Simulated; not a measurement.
Reactions of C2H7GeIn (`C=[C]([GeH3])[InH2]`).

Gas-phase electronic energies from the program, PBE0-D4/def2-TZVP geometries. CBS: MP2 limit from def2 TZ/QZ plus the TZ coupled-cluster correction, frozen cores. This one scheme is used for every species. DFT in def2-TZVPP. def2 core potentials past Kr. For As, Ge, In, Se outer-core shells are correlated without core-valence functions, which leaves a few kJ/mol of doubt a bond. Scalar relativity is left out up to krypton. One conformer a species, not always the lowest.

```tsv
reaction	CCSD(T)/def2-SVP (kJ/mol)	LDA (SPW92) (kJ/mol)	ωB97X-V (kJ/mol)	CCSD(T)/CBS(def2) (kJ/mol)
`C=[C]([GeH3])[InH2]` + `C[SeH]` → `C[Se][InH2]` + `C=[CH][GeH3]`	-121	-127	-123	-125
`C=[C]([GeH3])[InH2]` + `B1CO1` → `[InH2][B]1CO1` + `C=[CH][GeH3]`	-16	-22	-17	-12
`C=[C]([GeH3])[InH2]` + SiH₄ → `C=[C]([SiH3])[InH2]` + GeH₄	-12	-18	-14	-11
`C=[C]([GeH3])[InH2]` + `C[SeH]` → `C[Se][GeH3]` + `C=[CH][InH2]`	-55	-60	-64	-60
`C=[C]([GeH3])[InH2]` + `O[AsH2]` → `O[AsH][GeH3]` + `C=[CH][InH2]`	-31	-44	-40	-35
`C=[C]([GeH3])[InH2]` + `N=C(F)S` → `N=C(F)[S][GeH3]` + `C=[CH][InH2]`	-55	-52	-57	-50
`C=[C]([GeH3])[InH2]` → `C=[CH][InH2]` + `[GeH2]`	158	196	166	167
`C=[C]([GeH3])[InH2]` + `N=C[SiH3]` → `N=[C]([SiH3])[InH2]` + `C=[CH][GeH3]`	13	3	11	12
```

Largest T1 diagnostic: 0.016, for `B1CO1`.

Wall times of runs on species here (3 to 11 atoms): PBE0-D4/def2-TZVPP single point (18 runs), 0.45 to 14 s each; PBE0-D4/def2-TZVP vibrational analysis (18 runs), 3 s to 7.5 min each. They ran on 2 to 4 threads of various AMD EPYC and Arm Neoverse processors (where recorded). Some hosts were shared, so the times are rough. The program was a development build.
